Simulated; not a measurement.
Problem. Cf24+, 74 electrons, occupied as [Xe] 4f14 5d6. Calculated with a radial shooting solver on a logarithmic mesh with Libxc functionals: non-relativistic Kohn-Sham, LB94 model potential, spin-polarised, spherical densities, point nucleus; open shells are filled with parallel spins first (spin-orbit coupling, left out, can overturn this in heavy ions); relativity is left out, which matters for an element this heavy. Some entries of the table are withheld. Estimate them.

orbital  occ.  eigenvalue (eV)  <r^2> (bohr^2)  <r> (bohr)
1s down     1        -115403.6       0.0003173     0.01541
1s up       1        -115403.5       0.0003173     0.01541
2s up       1        -20793.45        0.004845     0.06433
2s down     1        -20792.73        0.004845     0.06433
2p up       3        -20189.19        0.003549     0.05419
2p down     3        -20188.80        0.003549     0.05419
3s up       1        -5803.338         0.02884      0.1592
3s down     1        -5803.094         0.02884      0.1592
3p up       3        -5501.855         0.02621      0.1507
3p down     3        -5501.459         0.02621      0.1507
3d up       5        -4936.859         0.01970      0.1302
3d down     5        -4936.001         0.01970      0.1302
4s up       1        -1945.850          0.1260      0.3351
4s down     1        -1945.398          0.1262      0.3353
4p up       3        -1802.688          0.1254      0.3330
4p down     3        -1802.186          0.1255      0.3333
4d up       5        -1534.749          0.1218      0.3261
4d down     5        -1534.180          0.1219      0.3264
4f up       7        -1162.033          0.1085      0.3065
4f down     7        -1161.566          0.1087      0.3067
5s up       1        -845.5264          0.4682      0.6489
5s down     1        -843.4210          0.4660      0.6471
5p up       3        -784.6591             (1)      0.6640
5p down     3        -782.3870             (2)      0.6622
5d up       5        -674.6410          0.5447      0.6966
5d down     1        -672.1324          0.5420      0.6946
6s up       0        -479.6520           1.342       1.100
6s down     0        -477.5775           1.347       1.102
6p up       0              (3)           1.427       1.133
6p down     0              (4)           1.433       1.136

Solution. 
(1) 5p up <r^2> (bohr^2): 0.4919
(2) 5p down <r^2> (bohr^2): 0.4894
(3) 6p up eigenvalue (eV): -451.1167
(4) 6p down eigenvalue (eV): -449.1710

Timing: the run behind this took 0.29 s of wall time on one thread (processor not recorded).
